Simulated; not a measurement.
Correlation energies from several functionals, in hartree. Species: Hg+ [Xe] 4f14 5d10 6s1; Sb4+ [Kr] 4d10 5s1; Rb19+ [Ar]; P4+ [Ne] 3s1; Sb3+ [Kr] 4d10 5s2. Method: non-relativistic Kohn-Sham, r2SCAN, spin-polarised, spherical densities, point nucleus; meta-GGA in the generalised Kohn-Sham scheme; computed with a radial shooting solver on a logarithmic mesh with Libxc functionals. Every spin shell is full or empty, so the densities are truly spherical. Functionals are evaluated on that one density, not self-consistently.

| functional | Hg+ | Sb4+ | Rb19+ | P4+ | Sb3+ |
|---|---|---|---|---|---|
| PW92 | -8.2795 | -4.6719 | -1.9334 | -0.93646 | -4.7278 |
| VWN5 | -8.3135 | -4.6927 | -1.9418 | -0.94127 | -4.7485 |
| PZ | -8.2856 | -4.6699 | -1.9344 | -0.93361 | -4.7266 |
| Wigner | -4.2699 | -2.5225 | -0.98750 | -0.55014 | -2.5873 |
| PBE | -4.8803 | -2.5935 | -0.85009 | -0.40765 | -2.6237 |
| LYP | -4.3124 | -2.4518 | -0.89974 | -0.46501 | -2.4950 |
| P86 | -5.4779 | -2.9341 | -1.0737 | -0.46457 | -2.9745 |
| AM05 | -7.8043 | -4.3583 | -1.7681 | -0.84571 | -4.4070 |
| OP (B88) | -4.2311 | -2.3924 | -0.90019 | -0.45206 | -2.4263 |
| TPSS | -4.8768 | -2.5940 | -0.85502 | -0.40910 | -2.6265 |
| revTPSS | -4.9168 | -2.6209 | -0.86618 | -0.41822 | -2.6560 |
| SCAN | -4.9069 | -2.5725 | -0.84207 | -0.40505 | -2.6166 |
| r2SCAN | -4.9204 | -2.5861 | -0.85047 | -0.40884 | -2.6315 |

Time and hardware: 5 timed runs behind this took 0.12 to 0.31 s of wall time each (median 0.2 s), on one thread (processor not recorded).
